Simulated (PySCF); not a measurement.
Run record: geometry optimisation, trans-PtH2(CNMe)2 (`[H][Pt]([H])(<-[C-]#[N+]C)<-[C-]#[N+]C`).

Method: PBE0-D3(BJ)/def2-SVP geometry optimisation, gas phase, def2 core potentials past Kr (PySCF 2.14.0). Start geometry: GFN2-xTB. The input is one job of a driver script: a line of settings, then coordinates in Å.

Input:
```
{"job": {"xc": "PBE0", "basis": "def2-SVP", "d3": "d3bj", "grid": 1, "maxiter": 30, "shake": 0.03, "kind": "geom"}, "charge": 0, "multiplicity": 1}
Pt     0.058650    -0.076640     0.013230
H      1.524840    -0.008770     0.014530
C     -0.068400     1.877550    -0.027430
N      0.091950     3.059320    -0.012660
C     -0.023250     4.423480    -0.038530
H      0.797100     4.827810    -0.628820
H      0.138630     4.799910     1.016140
H     -0.917340     4.825300    -0.421570
H     -1.552420     0.011920     0.038330
C     -0.004240    -1.891870     0.032270
N     -0.018500    -3.061460     0.028780
C      0.033940    -4.440930     0.026650
H     -0.102710    -4.774250    -1.052000
H     -0.906160    -4.808070     0.568620
H      0.915140    -4.839410     0.486480
```

Output:
```
step   0  E = -385.51610993  max force = 0.083754
step   1  E = -385.54622434  max force = 0.014125
step   2  E = -385.54879649  max force = 0.007197
step   3  E = -385.54924898  max force = 0.004119
step   4  E = -385.54946199  max force = 0.003082
step   5  E = -385.54956779  max force = 0.002239
step   6  E = -385.54964217  max force = 0.001361
step   7  E = -385.54967246  max force = 0.000794
step   8  E = -385.54969280  max force = 0.000583
step   9  E = -385.54969884  max force = 0.000380
optimisation converged
```

Energies in Eh; «max force» is the largest Cartesian gradient component in Eh/bohr.

Question: How much energy does the optimisation release, in kJ/mol?

Answer: E(step 0) − E(last step) = 0.033589 Eh, which is 88.2 kJ/mol.

Question: Give the first gradient maximum in eV/Å.

Answer: With 1 Eh/bohr = 51.422 eV/Å, 4.307 eV/Å.

Summary of the converged run: final energy -385.54970 Eh after 9 steps; dipole 0.06 D.

Question: Where do the atoms end?

Answer: 0.085 Å rms from the input after alignment:
```
atom  x, y, z in Å
Pt1    0.0111   -0.0054    0.0014
H2     1.6666   -0.0115   -0.0065
C3     0.0139    1.9248   -0.0054
N4     0.0089    3.0928   -0.0119
C5    -0.0017    4.4947   -0.0205
H6     0.8191    4.8784   -0.6449
H7     0.1282    4.8776    1.0028
H8    -0.9575    4.8680   -0.4182
H9    -1.6432    0.0014    0.0091
C10    0.0014   -1.9350    0.0084
N11   -0.0067   -3.1029    0.0151
C12   -0.0155   -4.5048    0.0282
H13   -0.0812   -4.8896   -1.0005
H14   -0.8820   -4.8755    0.5961
H15    0.9058   -4.8892    0.4910
```

On Arm Neoverse V1, one thread (shared host), this took 2.2 min of wall time and 0.58 GiB of memory at its peak.
Labels such as C1 count atoms from 1, the log's own numbers from 0.
